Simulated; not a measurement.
Reactions of `C[CH2][Mg][O][SiH3]`.

Gas-phase electronic energies from the program, PBE0-D4/def2-TZVP geometries. CCSD(T)/CBS is the MP2 limit (def2-TZVPP, def2-QZVPP) plus CCSD(T) − MP2 in def2-TZVPP, frozen cores. This one scheme is used for every species, atoms too. For atomizations the MP2-based limit and the directly extrapolated one differ by several kJ/mol either way, and by 10 to 25 for some Ge, Se and Sn compounds, so smaller differences from it don't rank the levels. DFT in def2-TZVPP. B3LYP here is the variant with VWN-RPA as its local correlation; programs differ in this. No spin–orbit coupling; open shells (•) take unrestricted orbitals. Spin–orbit coupling would lower the free atoms: a little for C, O, Si. Bonds to Mg are less sure, by a few kJ/mol each and by 10 to 20 or more in all where they break to atoms, as the def2 sets lack core-valence functions. One conformer a species, not always the lowest.

```
                                                                             reaction  CCSD(T)/CBS(def2) (eV)
                           `C[CH2][Mg][O][SiH3]` → 2 C• + 8 H• + Mg (atom) + O• + Si•                   47.23
                              `C[CH2][Mg][O][SiH3]` + H–F → `C[CH2][Mg][F]` + silanol                   -0.17
`C[CH2][Mg][O][SiH3]` + `O[SiH2][SiH2]S` → `O[SiH2][SiH]([SiH3])S` + `C[CH2][Mg][OH]`                    1.22
                                 `C[CH2][Mg][O][SiH3]` + H₂ → `C[CH2][MgH]` + silanol                    1.59
                          `C[CH2][Mg][O][SiH3]` + NH₃ → `[NH2][Mg][O][SiH3]` + ethane                       ?
                     `C[CH2][Mg][O][SiH3]` → `[CH3][Mg][O][SiH3]` + `[CH2]` (triplet)                       ?
                       `C[CH2][Mg][O][SiH3]` + `CCCCN` → `CCCCCCN` + `[MgH][O][SiH3]`                    0.13
```

Fill in the missing values. (Estimate.)

The program gave: `C[CH2][Mg][O][SiH3]` + NH₃ → `[NH2][Mg][O][SiH3]` + ethane: -0.86 eV; `C[CH2][Mg][O][SiH3]` → `[CH3][Mg][O][SiH3]` + `[CH2]` (triplet): +4.26 eV.

Largest T1 diagnostic: 0.013, for `O[SiH2][SiH]([SiH3])S`.

Wall times of runs on species here (2 to 22 atoms): PBE0-D4/def2-TZVPP single point (17 runs), 0.05 to 6 s each on 2 to 4 threads, plus one NVIDIA H100 GPU for one of the runs; PBE0-D4/def2-TZVP relaxation (17 runs), 0.15 to 68 s each on 2 to 4 threads, plus one NVIDIA H100 GPU for one of the runs; MP2/def2-QZVPP single point (11 runs), 4.3 to 41 s each on 2 to 4 threads, plus one NVIDIA H100 GPU for one of the runs; PBE0-D4/def2-TZVP vibrational analysis (14 runs), 0.15 s to 2.7 min each on 2 to 4 threads. They ran on various AMD EPYC, Arm Neoverse and Intel Xeon processors (where recorded). Some hosts and some GPUs were shared, and the program was a development build.
